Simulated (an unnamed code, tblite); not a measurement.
Cost and result up the ladder for the cluster Si3C5 (8 atoms). Charge 0, multiplicity 1. Geometry: PBE-D4/def2-SVP.

Cartesian coordinates in Å:
```
Si -0.368 -2.135 -1.432
Si 2.224 -1.015 0.876
Si -1.442 2.448 0.432
C 0.549 -0.933 -0.164
C -0.735 -0.532 -0.774
C -0.080 1.205 0.621
C -1.084 0.771 -0.272
C 0.936 0.190 0.714
```

The unnamed code on 4 threads of Arm Neoverse V1 on a shared host. Times are rough, summed over both states, and most runs start from the orbitals of an earlier one. PBE0-D4/def2-TZVP serves as the yardstick here, not as an exact answer. Differences are given only for rows in sets of like size (and for xTB, whose basis is part of the method), since another set adds its own error. The other state is a doublet.

The xTB rows come from tblite. Correlated methods freeze 20 core orbitals. The rows differ in basis, and correlated rows in double-zeta sets carry the largest basis error. In CCSD on the charge 1 doublet the largest single amplitude is 0.19, so its Hartree–Fock determinant may place the open shell otherwise than the density functionals do. The structure comes from a short search, and lower isomers may exist.

Correlated methods converge slowly with the basis, most of all in double-zeta sets.

Raw xTB energies of ions are shifted by several eV.

```tsv
level	functions	wall time	vertical IE (eV)	difference from PBE0-D4/def2-TZVP (eV)	remarks
GFN1-xTB	47	–	10.84	3.20	–
GFN2-xTB	47	–	9.93	2.29	–
PBE-D4/def2-TZVP	266	10 s	7.38	-0.26	–
PBE0-D4/def2-TZVP (with forces)	266	25 s	7.64	0.00	–
r2SCAN-D4/def2-TZVP	266	26 s	7.44	-0.20	–
CCSD(T)/def2-SVP	124	47 s	7.61	–	spin-contaminated (⟨S²⟩ 0.83) (+1 doublet)
```
